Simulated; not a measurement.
Cm80+, configuration [Ne] 3s2 3p4.

All-electron calculation, Dirac Kohn-Sham, PBE, spin-unpolarised, spherical densities, point nucleus; open shells are shared between the two j in proportion to 2j + 1. Program: a radial shooting solver on a logarithmic mesh with Libxc functionals.

Energy parts (eV):
| part | energy |
|---|---|
| total | -621868.98 |
| kinetic | 830373.70 |
| electron-nucleus | -1495842.77 |
| Hartree | 50216.36 |
| exchange-correlation | -6616.27 |

Orbitals (lengths in bohr, moments of r in powers of bohr; r(max) is where P^2 peaks; r(90%) holds 90 % of the orbital's charge):
\begin{tabular}{lrrrrrr}
orbital & occ. & eigenvalue (eV) & r(90%) & <r> & <r^4> & r(max) \\ \hline
1s1/2 & 2 & -136239.5 & 0.0238 & 0.01277 & 1.546e-07 & 0.007483 \\
2s1/2 & 2 & -31736.86 & 0.0830 & 0.05234 & 0.00001966 & 0.04518 \\
2p1/2 & 2 & -30972.79 & 0.0716 & 0.04213 & 0.00001105 & 0.03184 \\
2p3/2 & 4 & -26136.12 & 0.0854 & 0.05263 & 0.00002206 & 0.04118 \\
3s1/2 & 2 & -12626.71 & 0.191 & 0.1296 & 0.0005582 & 0.1236 \\
3p1/2 & 1.33333 & -12345.43 & 0.182 & 0.1206 & 0.0004539 & 0.1136 \\
3p3/2 & 2.66667 & -11036.71 & 0.203 & 0.1365 & 0.0007126 & 0.1300 \\
\end{tabular}

The highest occupied level is 3p3/2 at -11036.7 eV. The density falls to 0.001 e/bohr^3 at r = 0.43 bohr. For comparison, the ionisation energy in NIST's Atomic Spectra Database is 11100 eV (theoretical). In exact Kohn-Sham theory the highest level is minus the ionisation energy, but local and semilocal functionals leave it too shallow, through self-interaction and a potential that decays too fast; potentials with the right tail come closer. Summed over all electrons, <r^2> = 0.1442 bohr^2, which gives a Langevin (diamagnetic) susceptibility term of -0.114 x 10^-6 cm^3/mol.

Beside tabulated values, note that spin-unpolarised runs miss the spin-polarisation part of the exchange energy of open shells.

Run time: the run behind this took 0.04 s on one thread (processor not recorded).
